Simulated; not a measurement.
CH4GeOSi, SMILES `O=[CH][Ge][SiH3]` (charge 0, multiplicity 3).

Cartesian coordinates (Å):
```xyz
8

O      3.2351    -0.3902     0.3052
C      2.0669    -0.1596     0.3741
Ge     0.5396    -0.8819    -0.6899
Si    -1.5486     0.0649     0.0420
H      1.6522     0.5643     1.1219
H     -1.2776     1.0309     1.1435
H     -2.4544    -1.0037     0.5384
H     -2.2131     0.7752    -1.0816
```
Charge 0, spin multiplicity 3.

Problem. Give the CASSCF energy and the corrected energy for frozen-core SC-NEVPT2@CASSCF(2e,2o)/cc-pVTZ // PBE0-D3(BJ)/def2-TZVP run with an electronic-structure code.

Solution. 
A triplet with two electrons in two orbitals is a single configuration, so both active orbitals are singly occupied by construction and the CASSCF energy equals the ROHF energy, -2479.3789 Ha. The corrected energy is -2480.0441 Ha.
